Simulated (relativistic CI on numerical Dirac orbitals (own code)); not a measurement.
**Radial parameters of Po58+**

Method of calculation: Dirac-Coulomb-Breit CI, separate exchange-only KLI orbitals for each configuration, model QED, unscaled Slater integrals (own radial code, finite nucleus).

Slater integrals F^k, G^k are unscaled and averaged over j, outside the closed core [Ne]; ζ comes from projecting the Hamiltonian with its Breit term on Σ l·s of the shell.

- 3s²3p⁶3d⁸: F^2(3d,3d) = 689600, F^4(3d,3d) = 445110, ζ(3d) = 402450 cm⁻¹; <r>(3d) = 0.1479, <r^2>(3d) = 0.02536 (bohr units).
- 3s²3p⁵3d⁹: ζ(3p) = 3.17e+06, F^2(3p,3d) = 600400, G^1(3p,3d) = 642290, G^3(3p,3d) = 427170, ζ(3d) = 399800 cm⁻¹; <r>(3p) = 0.1636, <r^2>(3p) = 0.03111, <r>(3d) = 0.148, <r^2>(3d) = 0.02542 (bohr units).
- 3s²3p⁴3d¹⁰: F^2(3p,3p) = 593730, ζ(3p) = 3.1689e+06 cm⁻¹; <r>(3p) = 0.1637, <r^2>(3p) = 0.03115 (bohr units).

Q: Give the Racah parameters of the d shell in 3s²3p⁶3d⁸.

A: B = F²/49 − 5F⁴/441 = 9027 cm⁻¹ and C = 35F⁴/441 = 35327 cm⁻¹.

Averages of the first 10 configurations, taken without configuration mixing, which lowers the lowest level and can move excited configurations by several eV; other configurations of the list can lie among them:

```tsv
Configuration	Parity	States	Average energy above the lowest level (eV)
3s²3p⁶3d⁸	even	45	107.5
3s²3p⁵3d⁹	odd	60	820.1
3s²3p⁴3d¹⁰	even	15	1542.4
3s3p⁶3d⁹	even	20	1505.4
3p⁶3d¹⁰	even	1	2916.3
3s3p⁵3d¹⁰	odd	12	2216.1
3s²3p⁶3d⁷4s	even	240	2450.4
3s²3p⁶3d⁷4p	odd	720	2710.4
3s²3p⁴3d⁹4s	even	300	3863.4
3s²3p⁶3d⁷4d	even	1200	2980.7
```

Run time: the run behind this took 1.9 s (wall time) on one thread (processor not recorded).
